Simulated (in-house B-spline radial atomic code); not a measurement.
Bh⁷⁺. Computed with a B-spline radial atomic code. Model: all-electron spherical atom, spin shells full or empty, radial basis limit, no spin-orbit coupling, Breit or QED, empty-state partial waves extrapolated as (l+1/2)^-4, RPA, G0W0 and static COHSEX of the highest shell as one setting changes (uncorrelated shells keep exact exchange).

Without the two-electron picture change, core correlation of heavy ions comes too large.

Given: element Bh; charge 7; filled core Rn; hamiltonian one-electron scalar X2C; mean-field start LDA VWN5; highest l of empty states 9; nuclear rms radius 5.9733 fm; highest mean-field shell 5f.

Shell: 5f 7 7 (electrons up and down).

| lowest nl shells left uncorrelated | RPA correlation energy (hartree) | G0W0 level (eV) | G0W0 minus most complete (meV) | COHSEX level (eV) | linearised minus solved G0W0 (meV) |
| --- | --- | --- | --- | --- | --- |
| 0 | -9.9342 | -134.24 | 0 | -139.57 | -34 |
| 1 | -9.5397 | -134.24 | 0 | -139.57 | -34 |
| 2 | ? | ? | ? | ? | ? |
| 3 | -8.5967 | -134.24 | 0.8 | -139.57 | -34 |
| 4 | -8.3855 | -134.24 | 2.3 | -139.57 | -33.9 |
| 5 | -7.7221 | -134.23 | 8.7 | -139.57 | -33.9 |
| 6 | -6.5946 | -134.23 | 7.4 | -139.63 | -33.9 |
| 7 | ? | ? | ? | ? | ? |
| 8 | -5.8126 | -134.21 | 30.5 | -139.57 | -33.8 |
| 9 | -4.7639 | -134.18 | 63.8 | -139.5 | -33.6 |
| 10 | -3.2464 | -134.14 | 102.7 | -139.33 | -33.4 |
| 11 | -3.0927 | -134.13 | 114.8 | -139.31 | -33.3 |
| 12 | -2.593 | -134.13 | 108.3 | -139.26 | -33.4 |
| 13 | -1.6863 | -134.83 | -590.7 | -140.16 | -38.7 |
| 14 | -1.506 | -134.93 | -686 | -140.08 | -39.6 |
| 15 | -0.87414 | -135.46 | -1218 | -139.62 | -30.3 |

Question: What follows for lowest nl shells left uncorrelated = 2?

Answer: RPA correlation energy -9.2915 hartree; G0W0 level -134.24 eV; G0W0 minus most complete 0.2 meV; COHSEX level -139.57 eV; linearised minus solved G0W0 -34 meV.

Question: What follows for lowest nl shells left uncorrelated = 7?

Answer: RPA correlation energy -6.4019 hartree; G0W0 level -134.23 eV; G0W0 minus most complete 12.6 meV; COHSEX level -139.61 eV; linearised minus solved G0W0 -33.9 meV.

Cost: 16 timed runs behind this took 1.2 to 6 s of wall time each (median 3.6 s), on one thread of Arm Neoverse V1. The hosts were shared with other jobs.
